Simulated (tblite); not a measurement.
A geometry optimisation, step by step.

Species: C₄H₈NPSe.
SMILES with atom numbers: `[CH3:1][N:2]([CH3:3])[P:4]1(=[Se:5])[CH:6]=[CH:7]1` (hydrogens: H8, H9, H10 on C1; H11, H12, H13 on C3; H14 on C6; H15 on C7)

Computed with GFN2-xTB (tblite), gas phase: L-BFGS steps from a force-field or distance-geometry start until the largest atomic force falls under 0.01 eV/Å. 10 of its 111 geometries are shown.

Step 0: E = -576.1000 eV, largest atomic force 2.063 eV/Å
```
atom  x, y, z in Å  |  force x, y, z in eV/Å
C1     -1.208    0.916   -0.361   -0.927   1.469   0.118
N2     -0.793   -0.122    0.523    0.978  -0.004  -0.150
C3     -1.056   -1.466    0.048    0.166  -0.868   0.165
P4      0.912   -0.006    0.899   -1.666   0.187  -0.777
Se5     1.204   -0.406    2.847    0.565  -0.542   1.909
C6      1.956   -0.022   -0.550    0.696  -0.698  -0.923
C7      1.781    1.216   -0.074   -0.129   1.289  -0.073
H8     -0.737    0.888   -1.349   -0.137  -0.170  -0.145
H9     -0.912    1.882    0.103   -0.156  -0.380  -0.197
H10    -2.322    0.963   -0.468    0.831  -0.330   0.038
H11    -0.165   -2.066    0.348   -0.771  -0.140   0.075
H12    -1.084   -1.533   -1.056   -0.298   0.066   0.367
H13    -1.984   -1.881    0.524    0.767   0.360  -0.578
H14     2.432   -0.661   -1.316   -0.150   0.920   0.553
H15     1.971    2.304   -0.139    0.231  -1.161  -0.382
```

Step 12: E = -576.5527 eV, largest atomic force 0.211 eV/Å
```
atom  x, y, z in Å  |  force x, y, z in eV/Å
C1     -1.230    0.937   -0.373   -0.132   0.145   0.023
N2     -0.736   -0.126    0.470    0.174   0.079   0.089
C3     -1.062   -1.480    0.039    0.037  -0.004   0.012
P4      0.875    0.034    0.970    0.132   0.020  -0.101
Se5     1.312   -0.508    2.938   -0.011  -0.036  -0.128
C6      1.973   -0.012   -0.485    0.065  -0.020   0.055
C7      1.754    1.234   -0.068   -0.082   0.024   0.031
H8     -0.818    0.925   -1.388    0.004  -0.133  -0.088
H9     -0.968    1.894    0.074    0.003   0.035   0.103
H10    -2.314    0.876   -0.430   -0.120  -0.071  -0.022
H11    -0.279   -2.161    0.379   -0.082  -0.049   0.156
H12    -1.102   -1.553   -1.049   -0.077   0.001  -0.094
H13    -2.016   -1.789    0.470   -0.026   0.028  -0.078
H14     2.533   -0.490   -1.260    0.139  -0.137  -0.009
H15     2.074    2.225   -0.309   -0.025   0.117   0.050
```

Step 24: E = -576.6300 eV, largest atomic force 0.182 eV/Å
```
atom  x, y, z in Å  |  force x, y, z in eV/Å
C1     -1.281    0.922   -0.364   -0.004   0.011  -0.006
N2     -0.681   -0.123    0.436   -0.043   0.027   0.014
C3     -1.103   -1.459    0.051    0.022   0.023  -0.012
P4      0.929    0.037    0.905    0.033  -0.108  -0.081
Se5     1.380   -0.622    2.835   -0.003   0.034  -0.040
C6      2.103    0.022   -0.490    0.028  -0.012   0.058
C7      1.785    1.263   -0.111    0.095  -0.015  -0.029
H8     -0.928    0.910   -1.403   -0.037   0.017  -0.008
H9     -1.061    1.894    0.075    0.060   0.001   0.022
H10    -2.361    0.777   -0.356   -0.027   0.019  -0.023
H11    -0.450   -2.196    0.519   -0.014   0.008   0.083
H12    -1.054   -1.585   -1.036   -0.014  -0.088  -0.005
H13    -2.128   -1.626    0.388    0.007  -0.017  -0.031
H14     2.781   -0.487   -1.154   -0.095   0.151   0.038
H15     2.064    2.280   -0.316   -0.010  -0.052   0.019
```

Step 37: E = -576.6530 eV, largest atomic force 0.114 eV/Å
```
atom  x, y, z in Å  |  force x, y, z in eV/Å
C1     -1.292    0.930   -0.377    0.013  -0.012   0.023
N2     -0.676   -0.137    0.382    0.022  -0.024   0.034
C3     -1.127   -1.481    0.066    0.011  -0.015   0.004
P4      0.940   -0.010    0.849   -0.020   0.045  -0.007
Se5     1.382   -0.636    2.794   -0.028  -0.008  -0.078
C6      2.149    0.045   -0.514   -0.027   0.039   0.001
C7      1.804    1.265   -0.097   -0.064   0.004   0.094
H8     -0.991    0.937   -1.431   -0.009  -0.008  -0.004
H9     -1.026    1.883    0.079    0.052   0.000  -0.040
H10    -2.376    0.819   -0.322    0.031  -0.041  -0.002
H11    -0.539   -2.183    0.662   -0.045   0.007  -0.018
H12    -1.000   -1.721   -0.996    0.004  -0.009   0.031
H13    -2.182   -1.595    0.329    0.056   0.057   0.000
H14     2.851   -0.398   -1.191   -0.001  -0.035  -0.034
H15     2.078    2.290   -0.254    0.005   0.000  -0.005
```

Step 49: E = -576.6654 eV, largest atomic force 0.175 eV/Å
```
atom  x, y, z in Å  |  force x, y, z in eV/Å
C1     -1.266    0.911   -0.403    0.018  -0.019  -0.022
N2     -0.651   -0.150    0.360    0.002   0.056   0.046
C3     -1.141   -1.487    0.091    0.019   0.033   0.029
P4      0.954   -0.031    0.835    0.042   0.082   0.015
Se5     1.370   -0.732    2.758    0.022  -0.016  -0.055
C6      2.142    0.103   -0.535    0.060   0.028  -0.027
C7      1.795    1.303   -0.055    0.046  -0.029  -0.022
H8     -1.024    0.872   -1.472    0.001  -0.001   0.020
H9     -0.936    1.864    0.008   -0.027   0.017  -0.069
H10    -2.348    0.827   -0.286    0.003   0.059  -0.018
H11    -0.627   -2.171    0.769   -0.045  -0.045  -0.025
H12    -0.960   -1.799   -0.944   -0.021  -0.011   0.025
H13    -2.213   -1.516    0.292    0.002  -0.074   0.006
H14     2.825   -0.319   -1.249   -0.039   0.066   0.043
H15     2.075    2.335   -0.190   -0.080  -0.146   0.054
```

Step 61: E = -576.6947 eV, largest atomic force 0.164 eV/Å
```
atom  x, y, z in Å  |  force x, y, z in eV/Å
C1     -1.201    0.873   -0.488   -0.013  -0.038  -0.087
N2     -0.646   -0.136    0.391   -0.077   0.043   0.033
C3     -1.184   -1.472    0.184    0.015   0.022  -0.005
P4      0.978   -0.080    0.827   -0.014   0.042  -0.022
Se5     1.463   -1.012    2.629    0.019   0.001  -0.017
C6      2.112    0.217   -0.565    0.017   0.066  -0.014
C7      1.767    1.349    0.062    0.013  -0.039  -0.048
H8     -1.050    0.622   -1.543    0.010   0.018  -0.063
H9     -0.742    1.844   -0.292   -0.029  -0.151   0.058
H10    -2.278    0.947   -0.308    0.104  -0.002   0.047
H11    -0.782   -2.140    0.947    0.051   0.054  -0.018
H12    -0.921   -1.863   -0.806   -0.104  -0.022   0.042
H13    -2.270   -1.445    0.288    0.013   0.015  -0.020
H14     2.758   -0.094   -1.366   -0.030   0.039   0.073
H15     1.991    2.399    0.017    0.026  -0.047   0.041
```

Step 73: E = -576.7149 eV, largest atomic force 0.145 eV/Å
```
atom  x, y, z in Å  |  force x, y, z in eV/Å
C1     -1.157    0.802   -0.604    0.028   0.038   0.029
N2     -0.632   -0.156    0.341    0.015   0.052   0.014
C3     -1.259   -1.461    0.280   -0.011  -0.037  -0.014
P4      1.000   -0.119    0.762   -0.040  -0.019  -0.079
Se5     1.581   -1.245    2.416   -0.023  -0.016   0.037
C6      2.110    0.366   -0.590    0.015  -0.014   0.018
C7      1.748    1.406    0.173   -0.010  -0.070   0.100
H8     -1.123    0.436   -1.634    0.013  -0.020  -0.032
H9     -0.567    1.712   -0.531   -0.031   0.104  -0.061
H10    -2.194    1.030   -0.346    0.036  -0.029   0.007
H11    -0.933   -2.048    1.134    0.082  -0.090   0.060
H12    -1.008   -1.993   -0.641   -0.042  -0.059  -0.047
H13    -2.339   -1.343    0.334   -0.074   0.034   0.038
H14     2.780    0.180   -1.405    0.027  -0.018  -0.064
H15     1.988    2.441    0.290    0.014   0.144  -0.007
```

Step 86: E = -576.7450 eV, largest atomic force 0.188 eV/Å
```
atom  x, y, z in Å  |  force x, y, z in eV/Å
C1     -1.103    0.711   -0.769   -0.007  -0.082  -0.024
N2     -0.574   -0.204    0.218    0.031   0.120  -0.004
C3     -1.336   -1.424    0.389   -0.010   0.084   0.015
P4      1.042   -0.178    0.677    0.006  -0.100   0.078
Se5     1.633   -1.453    2.221   -0.032  -0.011  -0.018
C6      2.154    0.525   -0.561    0.011  -0.029  -0.093
C7      1.764    1.430    0.349   -0.008   0.180   0.052
H8     -1.145    0.248   -1.761   -0.029   0.019  -0.015
H9     -0.490    1.609   -0.829    0.022  -0.058   0.066
H10    -2.115    0.996   -0.472    0.005   0.017  -0.028
H11    -0.885   -2.000    1.196   -0.031  -0.066  -0.036
H12    -1.361   -2.027   -0.524    0.015  -0.009   0.006
H13    -2.362   -1.168    0.664    0.015  -0.021   0.038
H14     2.803    0.486   -1.414    0.046  -0.020  -0.021
H15     1.972    2.456    0.593   -0.035  -0.024  -0.016
```

Step 98: E = -576.7518 eV, largest atomic force 0.025 eV/Å
```
atom  x, y, z in Å  |  force x, y, z in eV/Å
C1     -1.090    0.692   -0.791   -0.010   0.003   0.009
N2     -0.574   -0.198    0.224    0.009  -0.004  -0.011
C3     -1.344   -1.410    0.408   -0.010  -0.002  -0.003
P4      1.046   -0.180    0.675   -0.009   0.004   0.009
Se5     1.621   -1.480    2.202    0.013   0.007  -0.002
C6      2.154    0.545   -0.556    0.000  -0.005   0.006
C7      1.754    1.441    0.361   -0.010  -0.010   0.008
H8     -1.121    0.217   -1.778    0.022  -0.012   0.002
H9     -0.470    1.585   -0.848    0.002  -0.002   0.000
H10    -2.107    0.986   -0.522    0.007   0.011   0.017
H11    -0.850   -2.039    1.149   -0.008   0.002  -0.005
H12    -1.445   -1.972   -0.525   -0.004  -0.013  -0.020
H13    -2.341   -1.157    0.773    0.001   0.012   0.011
H14     2.813    0.510   -1.402    0.011  -0.005  -0.016
H15     1.950    2.467    0.610   -0.013   0.014  -0.005
```

Step 110: E = -576.7527 eV, largest atomic force 0.009 eV/Å
```
atom  x, y, z in Å  |  force x, y, z in eV/Å
C1     -1.087    0.700   -0.775    0.003   0.000  -0.005
N2     -0.572   -0.204    0.228    0.001   0.000  -0.005
C3     -1.343   -1.417    0.395    0.003  -0.001   0.000
P4      1.045   -0.177    0.686    0.001  -0.004  -0.006
Se5     1.618   -1.451    2.235   -0.002  -0.002  -0.001
C6      2.157    0.529   -0.556    0.003  -0.002   0.005
C7      1.747    1.440    0.341   -0.006   0.007   0.000
H8     -1.106    0.238   -1.769   -0.001   0.004  -0.002
H9     -0.471    1.596   -0.814    0.000   0.000  -0.005
H10    -2.106    0.986   -0.507    0.000   0.002   0.008
H11    -0.845   -2.061    1.119   -0.002   0.001   0.005
H12    -1.454   -1.962   -0.548    0.001   0.006   0.002
H13    -2.337   -1.166    0.774    0.006  -0.006   0.002
H14     2.820    0.482   -1.399   -0.004  -0.003   0.006
H15     1.929    2.474    0.568   -0.001  -0.003  -0.003
```

Question: Summarise the path.

Answer: The energy falls by 62.97 kJ/mol from step 0 to step 110; nine tenths of that is first reached at step 59. It falls at every step. The largest force goes from 2.063 to 0.009 eV/Å. Among the bonds P4=Se5 changes most, from 2.010 to 2.086 Å; the atoms move by 0.779 Å rms after alignment.
